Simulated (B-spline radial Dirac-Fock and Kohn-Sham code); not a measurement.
**Magnetic form factor of the 3d shell of Cf⁷⁶⁺**

System: californium as Cf⁷⁶⁺, [Ar] 3d4.

Calculated with a B-spline atomic structure program, using Dirac-Fock orbitals of the configuration average with a finite nucleus. ⟨j_K⟩ is the integral of the 3d radial density with the spherical Bessel function j_K(4πsr), s = sin θ/λ.

```
s (Å⁻¹)    ⟨j0⟩    ⟨j2⟩    ⟨j4⟩
      0  1.0000  0.0000  0.0000
   0.05  0.9997  0.0001  0.0000
    0.1  0.9988  0.0005  0.0000
   0.15  0.9973  0.0011  0.0000
    0.2  0.9952  0.0019  0.0000
   0.25  0.9924  0.0030  0.0000
    0.3  0.9891  0.0043  0.0000
   0.35  0.9852  0.0059  0.0000
    0.4  0.9808  0.0077  0.0000
   0.45  0.9757  0.0097  0.0000
    0.5  0.9701  0.0119  0.0001
    0.6  0.9572  0.0170  0.0001
    0.7  0.9422  0.0228  0.0002
    0.8  0.9252  0.0294  0.0004
    0.9  0.9063  0.0367  0.0006
      1  0.8856  0.0446  0.0009
    1.1  0.8633  0.0530  0.0012
    1.2  0.8395  0.0618  0.0017
    1.4  0.7881  0.0805  0.0031
    1.6  0.7326  0.1000  0.0050
```

Radial moments of the shell: ⟨r²⟩ = 0.01648, ⟨r⁴⟩ = 0.0004541, ⟨r⁶⟩ = 1.881e-05 in powers of bohr.
